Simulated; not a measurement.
Values are calculated unless marked as measured or tabulated.
Task: Species: the americium ion Am9+. Configuration: [Hg] 5f3 6p3. Level of theory: Dirac Kohn-Sham, PBE, spin-unpolarised, spherical densities, point nucleus; open shells are shared between the two j in proportion to 2j + 1 (a radial shooting solver on a logarithmic mesh with Libxc functionals).

Spin-orbit splittings of the eigenvalues, e(l+1/2) - e(l-1/2), with zeta = 2 splitting/(2l+1) and mean radii in bohr:

| shell | occ. | splitting (eV) | zeta (eV) | <r> j=l-1/2 | <r> j=l+1/2 |
|---|---|---|---|---|---|
| 2p | 6 | 4499 | 2999 | 0.04332 | 0.05398 |
| 3p | 6 | 1046 | 697.0 | 0.1314 | 0.1505 |
| 3d | 10 | 208.0 | 83.19 | 0.1295 | 0.1351 |
| 4p | 6 | 277.2 | 184.8 | 0.3014 | 0.3386 |
| 4d | 10 | 50.40 | 20.16 | 0.3340 | 0.3449 |
| 4f | 14 | 13.51 | 3.861 | 0.3309 | 0.3363 |
| 5p | 6 | ? | ? | 0.6463 | 0.7229 |
| 5d | 10 | 10.59 | 4.235 | 0.7931 | 0.8179 |
| 5f | 3 | 1.747 | 0.4993 | 1.041 | 1.056 |
| 6p | 3 | 16.17 | 10.78 | 1.362 | 1.507 |
| 6d | 0 | 2.309 | 0.9234 | 1.759 | 1.801 |

Estimate the 5p splitting.

Result: 69.06 eV (zeta = 46.04 eV).

Cost: the calculation behind this took 0.23 s of wall time on one thread (processor not recorded).
